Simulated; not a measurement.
Species: U. Configuration: [Rn] 5f3 6d1 7s2 (the NIST ground configuration).

All-electron calculation, Dirac Kohn-Sham, Slater X-alpha with alpha = 0.585, spin-unpolarised, spherical densities, point nucleus; open shells are shared between the two j in proportion to 2j + 1. Program: a radial shooting solver on a logarithmic mesh with Libxc functionals.

Energy parts (eV):
| part | energy |
|---|---|
| total | -762010.75 |
| kinetic | 935155.47 |
| electron-nucleus | -1970310.55 |
| Hartree | 283976.86 |
| exchange | -10832.53 |

Orbitals (lengths in bohr, moments of r in powers of bohr; r(90%) holds 90 % of the orbital's charge):
| orbital | occ. | eigenvalue (eV) | <r^4> | r(90%) | small-component weight |
|---|---|---|---|---|---|
| 1s1/2 | 2 | -115615.1 | 1.961e-07 | 0.0253 | 1.27e-01 |
| 2s1/2 | 2 | -21571.19 | 0.00002666 | 0.0895 | 3.00e-02 |
| 2p1/2 | 2 | -20794.11 | 0.00001527 | 0.0776 | 3.01e-02 |
| 2p3/2 | 4 | -16978.34 | 0.00002883 | 0.0911 | 2.55e-02 |
| 3s1/2 | 2 | -5436.417 | 0.0009506 | 0.218 | 1.03e-02 |
| 3p1/2 | 2 | -5084.680 | 0.0008072 | 0.210 | 1.02e-02 |
| 3p3/2 | 4 | -4206.378 | 0.001283 | 0.235 | 8.86e-03 |
| 3d3/2 | 4 | -3650.463 | 0.0008125 | 0.210 | 8.76e-03 |
| 3d5/2 | 6 | -3472.429 | 0.0009277 | 0.217 | 8.42e-03 |
| 4s1/2 | 2 | -1379.365 | 0.01938 | 0.460 | 3.73e-03 |
| 4p1/2 | 2 | -1221.564 | 0.01977 | 0.463 | 3.63e-03 |
| 4p3/2 | 4 | -992.6367 | 0.03021 | 0.514 | 3.09e-03 |
| 4d3/2 | 4 | -741.6890 | 0.03179 | 0.523 | 2.89e-03 |
| 4d5/2 | 6 | -699.6898 | 0.03574 | 0.538 | 2.76e-03 |
| 4f5/2 | 6 | -369.8898 | 0.03848 | 0.549 | 2.41e-03 |
| 4f7/2 | 8 | -358.9875 | 0.04074 | 0.557 | 2.36e-03 |
| 5s1/2 | 2 | -304.5082 | 0.3519 | 0.945 | 1.20e-03 |
| 5p1/2 | 2 | -243.3518 | 0.4248 | 0.992 | 1.10e-03 |
| 5p3/2 | 4 | -189.0020 | 0.6574 | 1.11 | 9.21e-04 |
| 5d3/2 | 4 | -99.9000 | 1.135 | 1.27 | 7.27e-04 |
| 5d5/2 | 6 | -91.8954 | 1.295 | 1.31 | 6.87e-04 |
| 5f5/2 | 1.28571 | -1.5638 | 28.92 | 2.57 | 2.80e-04 |
| 5f7/2 | 1.71429 | -0.7852 | 43.19 | 2.73 | 2.63e-04 |
| 6s1/2 | 2 | -45.5958 | 8.647 | 2.11 | 2.90e-04 |
| 6p1/2 | 2 | -28.0388 | 14.47 | 2.40 | 2.29e-04 |
| 6p3/2 | 4 | -19.2544 | 26.00 | 2.78 | 1.74e-04 |
| 6d3/2 | 0.4 | -1.4057 | 437.9 | 5.48 | 5.69e-05 |
| 6d5/2 | 0.6 | -0.9745 | 681.7 | 6.08 | 4.80e-05 |
| 7s1/2 | 2 | -3.2378 | 651.8 | 6.23 | 3.36e-05 |

The highest occupied level is 5f7/2 at -0.785 eV. Summed over all electrons, <r^2> = 112.7 bohr^2, which gives a Langevin (diamagnetic) susceptibility term of -89.2 x 10^-6 cm^3/mol. For comparison, the ionisation energy in NIST's Atomic Spectra Database is 6.194 eV (measured). In exact Kohn-Sham theory the highest level is minus the ionisation energy, but local and semilocal functionals leave it too shallow, through self-interaction and a potential that decays too fast; potentials with the right tail come closer. The density falls to 0.001 e/bohr^3 at r = 5.47 bohr.

Beside tabulated values, note that spin-unpolarised runs miss the spin-polarisation part of the exchange energy of open shells.

Timing: the run behind this took 0.23 s of wall time on one thread (processor not recorded).
